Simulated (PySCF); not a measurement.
Calculation: PBE-D3(BJ)/def2-TZVP // B3LYP-D3(BJ)/def2-TZVP run with PySCF 2.14.0. Isolated molecules, 0 K electronic values unless said otherwise. One relaxed conformer stands for a flexible species; it need not be the lowest. 

Reference species (SMILES): `BC(B)C` (neutral, multiplicity 1).

```
Quantity                 Result
----------------------  -------
HOMO–LUMO gap           4.53 eV
S1 oscillator strength    0.017
```

Changed species: `BCCB`.

Question: Give the shifts of the HOMO–LUMO gap and S1 oscillator strength.

Answer: the HOMO–LUMO gap goes up by 0.26 eV, to 4.79 eV; the S1 oscillator strength stays essentially unchanged.
